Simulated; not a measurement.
Values are calculated unless marked as measured or tabulated.
All-electron atom: Tc XXXIX in [He] 2s2 2p1. Code: a radial shooting solver on a logarithmic mesh with Libxc functionals. Model: Dirac Kohn-Sham, exchange-only B88, spin-unpolarised, spherical densities, point nucleus; open shells fill j = l - 1/2 first.

Normalised radial functions P(r) = r R(r) (large component), r in bohr:

r,2p1/2,2p3/2,3s1/2
0.001298,0.0108,0.0041,0.1487
0.001611,0.0146,0.0062,0.1800
0.001999,0.0198,0.0094,0.2171
0.002481,0.0271,0.0143,0.2607
0.003079,0.0375,0.0216,0.3113
0.003821,0.0523,0.0326,0.3691
0.004743,0.0734,0.0490,0.4338
0.005886,0.1034,0.0733,0.5041
0.007306,0.1460,0.1089,0.5773
0.009067,0.2061,0.1607,0.6487
0.01125,0.2902,0.2351,0.7107
0.01397,0.4063,0.3401,0.7524
0.01733,0.5636,0.4852,0.7587
0.02151,0.7715,0.6806,0.7113
0.0267,1.0375,0.9352,0.5900
0.03314,1.3630,1.2522,0.3772
0.04113,1.7378,1.6243,0.0666
0.05104,2.1336,2.0261,-0.3255
0.06335,2.4982,2.4082,-0.7461
0.07862,2.7575,2.6970,-1.0965
0.09758,2.8282,2.8063,-1.2392
0.1201,2.6583,2.6753,-1.0513
0.1491,2.2304,2.2797,-0.4550
0.1851,1.6267,1.6907,0.4556
0.2297,0.9973,1.0559,1.3913
0.285,0.4931,0.5330,1.9670
0.3538,0.1866,0.2066,1.9376
0.4391,0.0507,0.0577,1.4007
0.5449,0.0091,0.0107,0.7315
0.6763,0.0010,0.0012,0.2633
0.8394,0.0001,0.0001,0.0609
1.042,0.0000,0.0000,0.0082

2p1/2: eigenvalue -5477.3 eV, 0 radial nodes, <r> = 0.118 bohr, 90 % of the charge inside 0.191 bohr. 2p3/2 (empty): eigenvalue -5338.2 eV, 0 radial nodes, <r> = 0.122 bohr, 90 % of the charge inside 0.196 bohr. 3s1/2 (empty): eigenvalue -2385.1 eV, 2 radial nodes at r = 0.0428, 0.167 bohr, <r> = 0.327 bohr, 90 % of the charge inside 0.472 bohr.

Timing: the run behind this took 0.08 s of wall time on one thread (processor not recorded).
